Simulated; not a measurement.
Zr4+, 36 electrons, occupied as [Kr] (the NIST ground configuration).

Method: scalar-relativistic Kohn-Sham, exchange-only LDA, spin-polarised, spherical densities, finite nucleus; Fermi nuclear charge, rms radius 4.2694 fm; computed with a radial shooting solver on a logarithmic mesh with Libxc functionals.

Energy parts (eV):
| part | energy |
|---|---|
| total | -97640.286 |
| kinetic | 100437.803 |
| electron-nucleus | -233855.227 |
| Hartree | 38639.121 |
| exchange | -2861.983 |

Orbitals (lengths in bohr, moments of r in powers of bohr; r(max) is where P^2 peaks):
[
 {"orbital": "1s", "occ.": "2", "eigenvalue (eV)": "-17838.56", "<r^4>": "8.907e-06", "r(max)": "0.02417"},
 {"orbital": "2s", "occ.": "2", "eigenvalue (eV)": "-2507.606", "<r^4>": "0.001681", "r(max)": "0.1372"},
 {"orbital": "2p", "occ.": "6", "eigenvalue (eV)": "-2242.344", "<r^4>": "0.001205", "r(max)": "0.1095"},
 {"orbital": "3s", "occ.": "2", "eigenvalue (eV)": "-444.3516", "<r^4>": "0.09127", "r(max)": "0.4087"},
 {"orbital": "3p", "occ.": "6", "eigenvalue (eV)": "-357.9621", "<r^4>": "0.1025", "r(max)": "0.4024"},
 {"orbital": "3d", "occ.": "10", "eigenvalue (eV)": "-215.7233", "<r^4>": "0.1215", "r(max)": "0.3465"},
 {"orbital": "4s", "occ.": "2", "eigenvalue (eV)": "-93.8905", "<r^4>": "3.837", "r(max)": "1.069"},
 {"orbital": "4p", "occ.": "6", "eigenvalue (eV)": "-71.2119", "<r^4>": "6.036", "r(max)": "1.162"},
 {"orbital": "4d", "occ.": "0", "eigenvalue (eV)": "-39.0727", "<r^4>": "19.35", "r(max)": "1.452"},
 {"orbital": "5s", "occ.": "0", "eigenvalue (eV)": "-32.3197", "<r^4>": "94.98", "r(max)": "2.540"},
 {"orbital": "5p", "occ.": "0", "eigenvalue (eV)": "-26.0904", "<r^4>": "161.0", "r(max)": "2.887"},
 {"orbital": "4f", "occ.": "0", "eigenvalue (eV)": "-16.5241", "<r^4>": "245.2", "r(max)": "2.754"}
]

The highest occupied level is 4p at -71.212 eV. The density falls to 0.001 e/bohr^3 at r = 2.90 bohr.

The run behind this took 11 s of wall time on one thread (processor not recorded).
